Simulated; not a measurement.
System: C$_{3}$H$_{4}$N$_{2}$ (charge 0, singlet). 
Coordinates optimised at B3LYP-D3(BJ)/def2-TZVP:
```
C
N 1 1.3538
H 2 1.0047 1 127.82
N 2 1.3442 3 119.07 1 180.00
C 4 1.3274 2 104.37 3 -180.00
H 1 1.0766 2 122.01 3 0.00
C 1 1.3768 6 131.82 2 180.00
H 7 1.0758 1 127.18 6 0.00
H 5 1.0780 4 119.70 2 -180.00
```
Charge 0, spin multiplicity 1.

Property: vertical ionisation energy (to the doublet state of charge +1; each state is the SCF solution reached for its spin; the UHF <S^2> is 0.94 for the doublet (pure: 0.75)), in eV. Correlated levels leave the core frozen unless marked. Open shells are spin-unrestricted. Spin-orbit coupling is left out. No relativistic terms. Basis-set limits of correlation are two-point, X^-3; Hartree-Fock from the larger set. The bracket is a focal-point correction in the basis named.

```json
[
 {"level": "HF/aug-cc-pVTZ", "program": "unnamed code", "vertical ionisation energy (eV)": "7.85"},
 {"level": "RI-HF/aug-cc-pVQZ", "program": "unnamed code", "vertical ionisation energy (eV)": "7.85"},
 {"level": "PBE/def2-TZVPD", "program": "unnamed code", "vertical ionisation energy (eV)": "9.49"},
 {"level": "r2SCAN/def2-TZVPD", "program": "unnamed code", "vertical ionisation energy (eV)": "9.39"},
 {"level": "PBE0/def2-TZVPD", "program": "unnamed code", "vertical ionisation energy (eV)": "9.43"},
 {"level": "wB97M-V/def2-TZVPD", "program": "unnamed code", "vertical ionisation energy (eV)": "9.46"},
 {"level": "B2PLYP/def2-TZVPD", "program": "unnamed code", "vertical ionisation energy (eV)": "9.52"},
 {"level": "MP2/aug-cc-pVDZ", "program": "unnamed code", "vertical ionisation energy (eV)": "10.05"},
 {"level": "MP2/aug-cc-pVTZ", "program": "unnamed code", "vertical ionisation energy (eV)": "10.21"},
 {"level": "RI-MP2/aug-cc-pVQZ", "program": "unnamed code", "vertical ionisation energy (eV)": "10.26"},
 {"level": "SCS-MP2/aug-cc-pVDZ", "program": "unnamed code", "vertical ionisation energy (eV)": "9.89"},
 {"level": "CCSD/aug-cc-pVTZ", "program": "unnamed code", "vertical ionisation energy (eV)": "9.40"},
 {"level": "CCSD(T)/aug-cc-pVDZ", "program": "unnamed code", "vertical ionisation energy (eV)": "9.40"},
 {"level": "RI-MP2/CBS(aug-cc-pVTZ,aug-cc-pVQZ)+[CCSD(T)-MP2]/aug-cc-pVDZ", "program": "unnamed code", "vertical ionisation energy (eV)": "9.65"},
 {"level": "RI-MP2/CBS(aug-cc-pVTZ,aug-cc-pVQZ)+[CCSD(T)-MP2]/aug-cc-pVTZ", "program": "unnamed code", "vertical ionisation energy (eV)": "9.63"}
]
```
